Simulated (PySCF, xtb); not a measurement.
B(F)3(NH3) (BF3H3N), SMILES FB(F)F.N (of its parts, which are bonded in the computed structure), neutral, multiplicity 1.

GFN2-xTB run with xtb at its own geometry gives an orbital gap of 11.07 eV and a dipole moment of 7.02 D.

Coordinates come from a PBE0-D3(BJ)/def2-SVP optimisation. The isomer is the one that the SMILES or the coordinates give; other isomers of the formula were not compared.

**Question.** What does CAM-B3LYP/def2-TZVP (PySCF) give? (The exact figures need the calculation; the answer reports its results.)

**Answer.** gap 12.34 eV (levels -11.82 and 0.52 eV), dipole 6.15 D.
